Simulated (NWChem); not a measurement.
|  | SMILES | formula | geometry optimised at |
|---|---|---|---|
| A | [NH]=[Mo](=[O])([F])[SH] | MoNH2SOF | PBE0/def2-SVP |
| B | [SH][Sn][Br] | SnHSBr, singlet | PBE-D3(BJ)/def2-SVP |
| C | [Br][CdH] | CdHBr | PBE0/def2-SVP |
| D | [SH][Sn][I] | SnHSI, singlet | PBE0/def2-SVP |

Problem. Rank by dipole moment, lowest first, as NWChem gives it at PBE/STO-3G, non-relativistic. Flexible species stand in one conformer each, which need not be the lowest.

Solution. A (0.96 D), C (1.66 D), B (2.46 D), D (3.17 D)
